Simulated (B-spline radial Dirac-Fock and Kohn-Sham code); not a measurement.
**Pu³⁰⁺: scattering cross sections and density moments**

System: Pu³⁰⁺, configuration [Kr] 4d10 4f14 5s2 5p2.

Model: relativistic Hartree-Fock (Dirac-Fock) wave functions, averaged over the configuration. Program: a radial atomic solver.

| Property | Result |
| --- | --- |
| Sum of ⟨r⟩ | 16.01 bohr |
| Sum of ⟨r²⟩ | 6.172 bohr² |
| Sum of ⟨1/r⟩ | 785.67 per bohr |
| Langevin diamagnetic susceptibility | -4.89 × 10⁻⁶ cm³/mol |
| Lamb shielding (α²/3)Σ⟨1/r⟩ | 13950 ppm |

Coherent scattering is the Thomson cross section weighted by f₀², without anomalous dispersion; incoherent scattering is Klein-Nishina weighted by S. The Lamb formula is the non-relativistic shielding expression. Electron correlation is left out. A dash stands where the photon energy is too low for the approximation behind that column; near and below the binding energies the other columns are rough too.

```
hν (keV)  coherent (b)  incoherent (b)  incoherent per electron (b)
       2          2675               –                            –
       5          2443           1.806                       0.0282
  8.0478          2098           3.848                       0.0601
      10          1868           5.189                       0.0811
 17.4793          1164           9.767                        0.153
      20          1002           11.07                        0.173
     200         30.33           22.86                        0.357
    1000         1.511           13.28                        0.207
```

Incoherent scattering overtakes coherent scattering between 200 and 1000 keV.

Values without a named source are computed, but for edge energies of neutral atoms, which are taken from tables.
